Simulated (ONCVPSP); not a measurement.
## Building the ONCV potential for Er (PBE, fully relativistic).

| Quantity | Value |
| --- | --- |
| Element | Er (Z = 68) |
| Generator | ONCVPSP 4.0.1 |
| Type | optimised norm-conserving Vanderbilt (ONCV) |
| Functional | PBE |
| Relativity | fully relativistic |
| Frozen core | [Kr] 4d10 |
| Valence charge | 22 |
| Reference configuration | 4f12 5s2 5p6 6s2 |
| Partial waves | 5s+6s: rc 2.05 bohr, ncon 4, nbas 8, qcut 5 1/bohr, 2 projectors; 5p: rc 1.55 bohr, ncon 3, nbas 7, qcut 6.4 1/bohr, 2 projectors, debl 0.6 Ha; d scattering state at 0.26 Ha: rc 1.70 bohr, ncon 3, nbas 7, qcut 5.9 1/bohr, 1 projector; 4f: rc 0.85 bohr, ncon 5, nbas 10, qcut 20.2 1/bohr, 2 projectors, debl 2.1 Ha |
| Local potential | polynomial inside 0.65 bohr (lpopt 2, dvloc0 6 Ha) |
| Core correction | polynomial model core, fcfact 0.3 |

Open shells are filled in proportion to 2j + 1.

In the p channel the program set the typed energies aside and used -0.913, 0.250 Ha (j = l + 1/2; the other j can differ). In the d channel the program set the typed energies aside and used 0.050 Ha (j = l + 1/2; the other j can differ).

All-electron outer shells of the reference configuration (PBE, scalar-relativistic, ld1.x):

| shell | level (eV) | outermost node (bohr) | outermost maximum (bohr) |
| --- | --- | --- | --- |
| 5s | -51.86 | 0.60 | 1.11 |
| 5p | -26.38 | 0.65 | 1.28 |
| 6s | -3.83 | 1.52 | 3.38 |
| 4f | -3.13 | – | 0.51 |

What the tests gave:

| Item | Value |
| --- | --- |
| Cutoffs needed | 183 Ha and 1062 Ha (the cutoffs (Ha) at which the residual kinetic energy of the hardest occupied pseudo-wave falls to 1 and 0.1 mHa per electron) |
| Ghost test | ghosts flagged at negative energy: s at -124.2 eV; GHOST(+) flagged for p3/2 at 84.6 eV, p1/2 at 120.2 eV; a true bound ghost makes a file unfit for plane-wave use |
| Configuration tests | tests left out (the all-electron energies of this program are off by 10 to 40 meV for near-neutral 4f atoms) |
| rms error of d²Exc/dni dnj | 7.15 mHa without and 3.23 mHa with the model core |

Generation and tests took about 9.1 s on one core of a shared server CPU.
